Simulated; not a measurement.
Valence configurations of Hs I (all share [Rn]). Calculated with a radial shooting solver on a logarithmic mesh with Libxc functionals: Dirac Kohn-Sham, PBE, spin-unpolarised, spherical densities, point nucleus; open shells are shared between the two j in proportion to 2j + 1. Energies are relative to 5f14 6d6 7s2; eigenvalues in eV.

valence               E (eV)  e(5f5/2)  e(5f7/2)  e(6d3/2)  e(6d5/2)  e(7p1/2)
5f14 6d6 7s2           0.000   -44.729   -40.245    -6.365    -4.453         -
5f14 6d6 7s1.5 7p0.5   3.277   -45.804   -41.320    -7.340    -5.388    -3.069
5f14 6d5 7s2 7p1       4.600   -48.332   -43.845    -9.126    -7.041    -3.876
5f14 6d6 7s1 7p1       6.692   -46.793   -42.309    -8.219    -6.230    -3.613
5f14 6d4.5 7s2 7p1.5   7.493   -50.125   -45.636   -10.447    -8.278    -4.522
5f14 6d6 7p2          13.884   -48.624   -44.140    -9.809    -7.747    -4.570
5f13 6d7 7s2          39.375   -50.505   -45.887    -7.343    -5.201         -
5f13 6d6 7s2 7p1      44.918   -54.304   -49.682   -10.300    -7.986    -3.962
5f13 6d6 7s1 7p2      52.741   -56.218   -51.596   -11.976    -9.595    -4.962
5f12 6d8 7s2          83.634   -56.333   -51.580    -8.320    -5.952         -

NIST lists [Rn] 5f14 6d6 7s2 as the ground configuration; this level of theory agrees among the configurations tried. The energies are those of spherical spin-averaged densities, not of single terms.

Cost: 10 timed runs behind this needed 0.23 to 0.26 s of wall time each (median 0.25 s), on one thread (processor not recorded).
